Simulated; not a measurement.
The numbers below are computed, except where a source is named.
Cs IV, configuration [Kr] 4d9.5 5s2 5p4 4f0.5 (fractional occupations, a model configuration).

Code: a radial shooting solver on a logarithmic mesh with Libxc functionals. Model: Dirac Kohn-Sham, BLYP, spin-unpolarised, spherical densities, finite nucleus; open shells are shared between the two j in proportion to 2j + 1; Fermi nuclear charge, rms radius 4.8041 fm.

Energy parts (Ry):
part                       energy
total                 -15573.7037
kinetic                16584.7940
electron-nucleus      -37746.0819
Hartree                 5972.1094
exchange-correlation    -384.5251

Orbitals (lengths in bohr, moments of r in powers of bohr; r(max) is where P^2 peaks):
orbital      occ.  eigenvalue (Ry)   r(max)      <r>  small-component weight
1s1/2           2        -2631.854  0.01678  0.02611                4.12e-02
2s1/2           2        -414.8198  0.09503   0.1117                8.86e-03
2p1/2           2        -390.4518  0.07268  0.09401                8.90e-03
2p3/2           4        -364.5473  0.07766  0.09991                8.41e-03
3s1/2           2        -88.15186   0.2727   0.2987                2.66e-03
3p1/2           2        -77.96806   0.2592   0.2886                2.61e-03
3p3/2           4        -73.00219   0.2701   0.3004                2.47e-03
3d3/2           4        -55.09685   0.2184   0.2713                2.35e-03
3d5/2           6        -54.04185   0.2216   0.2750                2.32e-03
4s1/2           2        -18.52392   0.6421   0.6932                7.93e-04
4p1/2           2        -14.86180   0.6556   0.7185                7.30e-04
4p3/2           4        -13.84009   0.6796   0.7458                6.88e-04
4d3/2         3.8         -7.87430   0.7137   0.8241                5.49e-04
4d5/2         5.7         -7.70328   0.7218   0.8341                5.38e-04
5s1/2           2         -4.01205    1.507    1.660                1.73e-04
5p1/2     1.33333         -3.03990    1.656    1.856                1.39e-04
5p3/2     2.66667         -2.88959    1.720    1.927                1.30e-04
4f5/2    0.214286         -1.44526   0.8865    1.475                2.08e-04
4f7/2    0.285714         -1.43423   0.8935    1.488                2.05e-04

The highest occupied level is 4f7/2 at -19.514 eV. The density falls to 0.001 e/bohr^3 at r = 3.64 bohr.

Timing: the run behind this took 0.19 s (wall time) on one thread (processor not recorded).
